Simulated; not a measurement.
Species: the iodine ion I37+. Configuration: [Ne] 3s1.5 3p4 3d0.5 (fractional occupations, a model configuration). All-electron calculation, scalar-relativistic Kohn-Sham, BLYP, spin-polarised, spherical densities, point nucleus; open shells are filled with parallel spins first (spin-orbit coupling, left out, can overturn this in heavy ions). Program: a radial shooting solver on a logarithmic mesh with Libxc functionals.

Normalised radial functions P(r) = r R(r), r in bohr:

r           2p up   3d up
0.0009499  0.0056  0.0000
0.001179   0.0081  0.0000
0.001463   0.0118  0.0000
0.001831   0.0175  0.0001
0.002272   0.0256  0.0001
0.00282    0.0374  0.0002
0.0035     0.0546  0.0003
0.004378   0.0808  0.0006
0.005434   0.1174  0.0011
0.006744   0.1701  0.0019
0.00837    0.2448  0.0035
0.01047    0.3542  0.0065
0.013      0.5001  0.0117
0.01613    0.6965  0.0208
0.02002    0.9528  0.0367
0.02504    1.2876  0.0652
0.03108    1.6727  0.1115
0.03858    2.0981  0.1864
0.04788    2.5199  0.3034
0.0599     2.8794  0.4854
0.07434    3.0612  0.7327
0.09226    3.0000  1.0520
0.1145     2.6605  1.4215
0.1421     2.0875  1.7842
0.1778     1.3846  2.0534
0.2207     0.7719  2.1010
0.2739     0.3420  1.8726
0.3399     0.1140  1.4063
0.4252     0.0251  0.8352
0.5278     0.0037  0.3867
0.655      0.0003  0.1296
0.8129     0.0000  0.0293

2p up: eigenvalue -6651.9 eV, 0 radial nodes, <r> = 0.101 bohr, 90 % of the charge inside 0.164 bohr. 3d up: eigenvalue -2397.8 eV, 0 radial nodes, <r> = 0.244 bohr, 90 % of the charge inside 0.372 bohr.

Cost: the run behind this took 0.13 s on one thread (processor not recorded).
